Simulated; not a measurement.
Other settings, tried on CH₇B₃O (relaxed from a model of B3H7(CO), whose bonding it doesn't keep).

```yaml
crystal:
  periodic: [false, false, false]
  atoms:
    - {symbol: B, position_ang: [-0.648438, -0.679097, 0.717587]}
    - {symbol: B, position_ang: [-0.640863, 0.982907, 0.132520]}
    - {symbol: H, position_ang: [-1.002288, 0.461934, 1.297744]}
    - {symbol: B, position_ang: [0.308802, -0.284034, -0.800619]}
    - {symbol: C, position_ang: [1.776738, -0.139906, -0.393133]}
    - {symbol: O, position_ang: [2.858357, -0.031088, -0.089860]}
    - {symbol: H, position_ang: [0.147909, -1.450812, -1.105189]}
    - {symbol: H, position_ang: [-1.642960, -1.322807, 0.493244]}
    - {symbol: H, position_ang: [0.153792, -1.127639, 1.509165]}
    - {symbol: H, position_ang: [-1.630092, 1.351934, -0.449617]}
    - {symbol: H, position_ang: [0.167197, 1.822177, 0.470568]}
    - {symbol: H, position_ang: [0.151846, 0.416421, -1.782410]}
basis:
  gaussian: {orbitals: def2-mTZVP, nuclear_model: gaussian}
hamiltonian: {xc: {name: revPBE}, dispersion: d3bj, pseudopotentials: {relativity: none}}
scf: {omitted_lower_state_checks: [starts]}
```

```sh
$ dft run in.yaml --threads 4 --pin off --events-out ev --progress --plain --max-ram 3916MiB
```

Shortened log:

```
Functional definition: revPBE
1166 factors; their error is unknown
mean field evaluation 1: about -5218.0657 eV, gradient 5.3e1 eV
mean field evaluation 2: about -5200.0546 eV, gradient 8.9e1 eV
mean field evaluation 4: about -5225.9065 eV, gradient 1.5e1 eV
mean field evaluation 8: about -5226.2751 eV, gradient 1.8e-1 eV
mean field evaluation 16: about -5226.2433 eV, gradient 6.1e-4 eV
mean field -5226.24326023 eV, -192.0608973386 hartree, gradient 1.1e-5 eV, S^2 0.000000; 0 other end points of the search recorded, 0 dependent functions left out
reference -5226.24332036 eV, -192.0608995485 hartree; 18, 18 occupied and 103, 103 virtual orbitals, 1166 factors
Total energy: -5226.87405038 eV, -192.0840784490 hartree
Checks for a lower state left out: starts
```

Hardware: 4 threads of Arm Neoverse V2 on a shared host. Wall time 0.95 s.
